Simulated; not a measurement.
The numbers below are computed, except where a source is named.
Isoelectronic series with 53 electrons, each ion in its NIST ground configuration. Code: a radial shooting solver on a logarithmic mesh with Libxc functionals. Model: Dirac Kohn-Sham, BLYP, spin-unpolarised, spherical densities, point nucleus; open shells fill j = l - 1/2 first. Total energies (hartree) and mean radii <r> (bohr) (* marks an orbital that is empty in some or all of the ions):

ion	configuration	E (hartree)	5p3/2*	5p1/2*	5s1/2*	4d5/2
I	[Kr] 4d10 5s2 5p5	-7119.70719	2.532	2.401	1.963	0.9270
Pm8+	[Kr] 4d10 4f3 5s2 5p2	-10011.6649	1.443	1.390	1.297	0.6796
Tm16+	[Kr] 4d10 4f7	-13494.9385	1.086	1.041	0.9979	0.5480
Ir24+	[Kr] 4d10 4f7	-17609.6808	0.8573	0.8147	0.7929	0.4500
At32+	[Kr] 4d10 4f7	-22406.5138	0.7101	0.6674	0.6557	0.3818
Np40+	[Kr] 4d10 4f7	-27962.8649	0.6064	0.5621	0.5559	0.3316
Md48+	[Kr] 4d10 4f7	-34392.8063	0.5289	0.4819	0.4789	0.2930

Timing: 7 timed runs behind this needed 0.15 to 0.18 s of wall time each (median 0.15 s), on one thread (processor not recorded).
